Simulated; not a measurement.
`[NH2][GeH2][Si](N)(O)O` + `NCN` → `N[CH2][GeH2][NH2]` + `N[Si](N)(O)O`  (formal exchange of groups at a Ge–Si bond)

Computed with an electronic-structure code on PBE0-D4/def2-TZVP structures; ΔE is electronic, products minus reactants. CCSD(T)/CBS adds triple-zeta CCSD(T) − MP2 to the extrapolated MP2 energy (def2 sets, frozen cores). DFT in def2-TZVPP. For Ge outer-core shells are correlated without core-valence functions, which leaves a few kJ/mol of doubt a bond. Scalar relativity is left out up to krypton. Each species was taken in one conformer, which may not be the lowest.

| level | ΔE (kcal/mol) |
| --- | --- |
| PBE-D4 | -19.6 |
| r2SCAN-D4 | -23.8 |
| ωB97X-V | -24.0 |
| PBE | -19.8 |
| PBE0 | -22.3 |
| SCS-MP2/def2-TZVPP | -26.8 |
| CCSD(T)/def2-TZVPP | -25.4 |
| SCS-MP2/def2-QZVPP | -27.2 |

What does CCSD(T)/CBS give? (Best estimate.)

Computed: -25.9 kcal/mol. The listed levels differ from it by 6.3, 2.1, 1.9, 6.1, 3.6, -0.9, 0.5, -1.3 kcal/mol.

Largest T1 diagnostic among the species: 0.012.

From PBE to PBE0 (25 % exact exchange), in def2-TZVPP and without D4, ΔE moves by −2.4 kcal/mol.

CCSD(T)/CBS has its own doubt, a few kJ/mol and more with outer-core shells, so smaller differences from it don't rank the levels.

Wall times of runs on species here: PBE0-D4/def2-TZVP vibrational analysis (2 runs), 65 s to 2.1 min each. They ran on 2 to 4 threads of Arm Neoverse V1 (where recorded). Some shared hosts; development build.
